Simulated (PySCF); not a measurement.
B3LYP has the VWN-RPA correlation part, as in Gaussian. 

Computed with B3LYP-D3(BJ)/def2-TZVP (PySCF).

```python
import json, numpy as np
from pyscf import gto, dft
from fastk import lowrank_exchange
atoms = """
Si     2.124460    -0.368026    -0.584422
C      0.460974    -0.527575    -0.123012
C     -0.460265     0.527612     0.125597
Si    -2.124818     0.368018     0.583115
H      2.756903     0.949616    -0.765057
H      2.970891    -1.548687    -0.814087
H      0.091450    -1.544954    -0.014904
H     -0.090118     1.544991     0.019782
H     -2.972108     1.548646     0.809754
H     -2.757369    -0.949642     0.763234
"""
def scf(charge, spin, dm0=None):
    mol = gto.M(atom=atoms, basis='def2-tzvp', ecp={}, charge=charge, spin=spin, verbose=4, max_memory=1680)
    mf = dft.KS(mol, xc='b3lyp').density_fit(auxbasis="def2-universal-jkfit")
    mf.disp = 'd3bj'
    mf.grids.level = 3
    mf.conv_tol = 1e-8
    mf.max_cycle = 60
    mf.kernel(dm0)
    if not mf.converged:
        mf = mf.newton().run(mf.mo_coeff, mf.mo_occ).undo_soscf()
    return mf
mf = scf(0, 0)
lowrank_exchange(mf)  # same exchange matrices as the stock routine, built faster for response steps
e, occ = np.ravel(mf.mo_energy), np.ravel(mf.mo_occ)
ev = 27.211386245988
occupied, empty = np.sort(e[occ > 0]) * ev, np.sort(e[occ == 0]) * ev
print("highest occupied levels (eV):", np.round(occupied[-6:], 3))
print("lowest empty levels (eV):", np.round(empty[:6], 3))
res = dict(converged=bool(mf.converged), energy=mf.e_tot, dispersion=float(mf.get_dispersion()) if mf.do_disp() else 0.0, nlc=bool(mf.do_nlc()), nao=mf.mol.nao, cycles=mf.cycles,
           occupied=occupied[-8:].tolist(), empty=empty[:8].tolist(), dipole=mf.dip_moment().tolist(), s2=float(mf.spin_square()[0]),
           mulliken=mf.mulliken_pop(verbose=3)[1].tolist(), meta_lowdin=mf.mulliken_meta(verbose=3)[1].tolist())
mf.grids = dft.gen_grid.Grids(mf.mol).set(level=1).build()  # coarser grid for the response steps
res["stable_to_uks"] = bool(mf.stability(internal=False, external=True, return_status=True)[3])
json.dump(res, open("result.json", "w"))
```

Output (fastk is a local helper that only speeds up exchange builds; the second block of atomic charges is the meta-Löwdin one):

```
nuclear repulsion = 175.02849480834
number of shells = 72
number of NR pGTOs = 266
number of NR cGTOs = 172
basis = def2-tzvp
ecp = {}

******** <class 'pyscf.df.df_jk.DFRKS'> ********
method = DFRKS
initial guess = minao
damping factor = 0
level_shift factor = 0
DIIS = <class 'pyscf.scf.diis.CDIIS'>
diis_start_cycle = 1
diis_space = 8
diis_damp = 0
SCF conv_tol = 1e-08
SCF conv_tol_grad = None
SCF max_cycles = 60
direct_scf = False
XC library pyscf.dft.libxc version 7.1.2
    S. Lehtola, C. Steigemann, M. J. T. Oliveira, and M. A. L. Marques,  SoftwareX 7, 1–5 (2018)
XC functionals = b3lyp
    P. J. Stephens, F. J. Devlin, C. F. Chabalowski, and M. J. Frisch,  J. Phys. Chem. 98, 11623 (1994)
radial grids:
    Treutler-Ahlrichs [JCP 102, 346 (1995); DOI:10.1063/1.469408] (M4) radial grids

becke partition: Becke, JCP 88, 2547 (1988); DOI:10.1063/1.454033
grids dens level: 3
symmetrized grids: False
small_rho_cutoff = 0
Initial guess from minao.
tot grids = 125448
******** <class 'pyscf.df.df.DF'> ********
auxbasis = def2-universal-jkfit
Calc dispersion correction with DFTD3.
Parameters: xc=b3lyp, version=d3bj, atm=False
init E= -658.952097409758
  HOMO = -0.203891041043967  LUMO = -0.110430709378683  gap/eV = 2.54319
cycle= 1 E= -658.705856668562  delta_E= 0.246  |g|= 0.593  |ddm|= 2.43
  HOMO = -0.14722493874368  LUMO = -0.0340086374592161  gap/eV = 3.08077
cycle= 2 E= -658.242109765593  delta_E= 0.464  |g|= 1.31  |ddm|= 1.46
  HOMO = -0.184871155149526  LUMO = -0.0780487864375061  gap/eV = 2.90678
cycle= 3 E= -658.807143585734  delta_E= -0.565  |g|= 0.0565  |ddm|= 1.16
  HOMO = -0.185008797200929  LUMO = -0.0783175242394591  gap/eV = 2.90322
cycle= 4 E= -658.8081984709  delta_E= -0.00105  |g|= 0.0208  |ddm|= 0.0753
  HOMO = -0.18521906606502  LUMO = -0.0780469101175285  gap/eV = 2.91630
cycle= 5 E= -658.808340830253  delta_E= -0.000142  |g|= 0.00291  |ddm|= 0.0185
  HOMO = -0.185405617315656  LUMO = -0.0782058885179922  gap/eV = 2.91705
cycle= 6 E= -658.808343867214  delta_E= -3.04e-06  |g|= 0.000697  |ddm|= 0.00315
  HOMO = -0.185390178703564  LUMO = -0.0782333358808422  gap/eV = 2.91589
cycle= 7 E= -658.808344025019  delta_E= -1.58e-07  |g|= 0.000162  |ddm|= 0.000764
  HOMO = -0.185396928556642  LUMO = -0.0782440733158225  gap/eV = 2.91578
cycle= 8 E= -658.808344033711  delta_E= -8.69e-09  |g|= 3.1e-05  |ddm|= 0.000183
  HOMO = -0.185397422567483  LUMO = -0.078244612745948  gap/eV = 2.91578
Extra cycle  E= -658.808344032789  delta_E= 9.22e-10  |g|= 5.93e-05  |ddm|= 8.63e-05
converged SCF energy = -658.808344032789
highest occupied levels (eV): [-11.17   -9.884  -9.805  -8.775  -8.207  -5.045]
lowest empty levels (eV): [-2.129 -0.086  0.541  0.594  0.955  1.1  ]
Calc dispersion correction with DFTD3.
Parameters: xc=b3lyp, version=d3bj, atm=False
Dipole moment(X, Y, Z, Debye):  0.00042, -0.00001, -0.00191
 ** Mulliken atomic charges  **
charge of    0Si =      0.13272
charge of    1C =     -0.20529
charge of    2C =     -0.20523
charge of    3Si =      0.13260
charge of    4H =     -0.02169
charge of    5H =     -0.01518
charge of    6H =      0.10946
charge of    7H =      0.10946
charge of    8H =     -0.01517
charge of    9H =     -0.02168
 ** Mulliken atomic charges  **
charge of    0Si =      0.39654
charge of    1C =     -0.37966
charge of    2C =     -0.37960
charge of    3Si =      0.39644
charge of    4H =     -0.07363
charge of    5H =     -0.06852
charge of    6H =      0.12529
charge of    7H =      0.12529
charge of    8H =     -0.06851
charge of    9H =     -0.07363
tot grids = 38016
rhf_real2complex: lowest eigs of H = [0.07464743 0.14299256 0.1684515 ]
<class 'pyscf.df.df_jk.DFRKS'> wavefunction is stable in the real -> complex stability analysis
rhf_external: lowest eigs of H = [0.01322266 0.08870893 0.12996113]
<class 'pyscf.df.df_jk.DFRKS'> wavefunction is stable in the RHF/RKS -> UHF/UKS stability analysis
```

Cost: about 50 core-seconds (a rough figure).
